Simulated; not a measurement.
Geometry (Å), basis def2-TZVPD:
```xyz
5

C      0.46428    -0.48241     0.01662
C     -0.82872    -0.29631     0.06170
F     -1.71110    -1.27297     0.17958
F     -1.44309     0.87951    -0.00273
Cl     1.79850     0.48314    -0.12127
```

Output of a run of the program:

```
Functional definition: LC-wPBE
integrals: 0.14 GiB planned
1022 factors; their error is unknown
integrals: 0.18 GiB planned
318 factors; integrals over basis functions are off by at most 5.7e-5 eV
mean field: 1.29 GiB planned
mean field evaluation 1: about -20020.5008 eV, gradient 2.3e1 eV
mean field evaluation 2: about -20021.3932 eV, gradient 2.1e1 eV
mean field evaluation 4: about -20022.5605 eV, gradient 1.3e0 eV
mean field evaluation 8: about -20022.5938 eV, gradient 2.3e-1 eV
mean field evaluation 16: about -20022.5834 eV, gradient 6.1e-3 eV
mean field -20022.58344317 eV, -735.8163697421 hartree, gradient 5.2e-5 eV, S^2 0.768692; 0 other end points of the search recorded, 0 dependent functions left out
the calculation of the forces begins
reference -20022.58344318 eV, -735.8163697425 hartree; 24, 23 occupied and 176, 177 virtual orbitals, 1022 factors
Total energy: -20022.58344318 eV, -735.8163697425 hartree
Atom 0 at     0.464279    -0.482407     0.016624 Å, force    -0.034923     0.311954    -0.023013 eV/Å
Atom 1 at    -0.828724    -0.296314     0.061697 Å, force    -0.069756     0.046968    -0.000484 eV/Å
Atom 2 at    -1.711102    -1.272966     0.179582 Å, force     0.228240     0.252509    -0.030484 eV/Å
Atom 3 at    -1.443095     0.879509    -0.002731 Å, force     0.213962    -0.369542     0.019284 eV/Å
Atom 4 at     1.798496     0.483143    -0.121270 Å, force    -0.337524    -0.241889     0.034696 eV/Å
Dipole moment:     0.172355     0.044512    -0.011480 e Å
```

Question: Write an input that produces this run.

Answer: One answer among several that fit: 
Input:
```yaml
crystal:
  periodic: [false, false, false]
  atoms:
    - {symbol: C, position_ang: [0.46427946, -0.48240700, 0.01662363]}
    - {symbol: C, position_ang: [-0.82872389, -0.29631369, 0.06169665]}
    - {symbol: F, position_ang: [-1.71110156, -1.27296619, 0.17958185]}
    - {symbol: F, position_ang: [-1.44309498, 0.87950949, -0.00273059]}
    - {symbol: Cl, position_ang: [1.79849620, 0.48314321, -0.12126959]}
basis:
  gaussian:
    orbitals: def2-TZVPD
hamiltonian:
  xc: {name: LC-wPBE}
magnetization: {spin_polarized: true, initial_magnetization: 1}
output: {forces: true}
```
